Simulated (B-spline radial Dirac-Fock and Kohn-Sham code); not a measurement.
Compton profile of Po²⁵⁺

System: Po²⁵⁺, configuration [Kr] 4d10 4f13.

The run's input, task.json:

```json
{"items": [{
  "Z": 84,
  "q": 25,
  "cfg": [[1, 0, 2], [2, 0, 2], [2, 1, 6], [3, 0, 2], [3, 1, 6], [3, 2, 10], [4, 0, 2], [4, 1, 6], [4, 2, 10], [4, 3, 13]],
  "A": 209,
  "rrms": 5.5628,
  "do": ["scatter"],
  "s": [0.0, 0.05, 0.1, 0.15, 0.2, 0.25, 0.3, 0.35, 0.4, 0.45, 0.5, 0.6, 0.7, 0.8, 0.9, 1.0, 1.1, 1.2, 1.4, 1.6, 1.8, 2.0, 2.5, 3.0, 3.5, 4.0, 5.0, 6.0],
  "pz": [0, 0.1, 0.15, 0.21, 0.31, 0.45, 0.66, 0.96, 1.4, 2.0, 3.0, 4.3, 6.3, 9.2, 13.0, 20.0, 29.0, 42.0, 61.0, 89.0, 130.0],
  "hv_scatter": [5000, 17479.3, 20000, 30000, 50000, 100000, 500000, 1000000]
}]}
```

Run with: `python xray_run.py task.json out`

Calculated with a B-spline atomic structure program, using the impulse approximation on relativistic Hartree-Fock (Dirac-Fock) wave functions, averaged over the configuration. pz is in atomic units of momentum; subshell profiles are per electron, for a selection of subshells; open shells are spread over both j values by their weights.

| pz | J total | J 3p1/2 | J 3p3/2 | J 4s1/2 | J 4f7/2 |
| --- | --- | --- | --- | --- | --- |
| 0 | 2.997 | 0.0389 | 0.0424 | 0.133 | 0.0539 |
| 0.66 | 2.984 | 0.0389 | 0.0424 | 0.127 | 0.0539 |
| 0.96 | 2.970 | 0.0389 | 0.0424 | 0.121 | 0.0539 |
| 1.4 | 2.940 | 0.0389 | 0.0424 | 0.110 | 0.0539 |
| 2 | 2.879 | 0.0388 | 0.0423 | 0.0912 | 0.0539 |
| 3 | 2.719 | 0.0386 | 0.0419 | 0.0581 | 0.0536 |
| 4.3 | 2.403 | 0.0377 | 0.0406 | 0.0277 | 0.0517 |
| 6.3 | 1.782 | 0.0345 | 0.0361 | 0.0140 | 0.0422 |
| 9.2 | 1.062 | 0.0261 | 0.0252 | 0.0123 | 0.0229 |
| 13 | 0.5975 | 0.0137 | 0.0114 | 0.00428 | 0.00786 |
| 20 | 0.2607 | 0.00268 | 0.00223 | 0.00134 | 0.000963 |
| 29 | 0.1113 | 0.00144 | 0.00175 | 0.000672 | 7.89e-05 |
| 42 | 0.04229 | 0.00103 | 0.000932 | 7.90e-05 | 3.76e-06 |
| 61 | 0.01491 | 0.000334 | 0.000215 | 4.12e-05 | < 1e-6 |
| 89 | 0.004949 | 6.45e-05 | 2.85e-05 | 2.42e-05 | < 1e-6 |
| 130 | 0.001465 | 1.01e-05 | 2.81e-06 | 7.65e-06 | < 1e-6 |

J(0) = 2.997. The 4d5/2 subshell gives the largest part, 14 %.

Mean momentum ⟨p⟩ by subshell (a.u.): 1s1/2 94.3, 2s1/2 33.7, 2p1/2 44.0, 2p3/2 37.2, 3s1/2 16.9, 3p1/2 20.1, 3p3/2 18.1, 3d3/2 21.8, 3d5/2 21.1, 4s1/2 8.97, 4p1/2 10.1, 4p3/2 9.30, 4d3/2 10.4, 4d5/2 10.2, 4f5/2 11.0, 4f7/2 10.9.
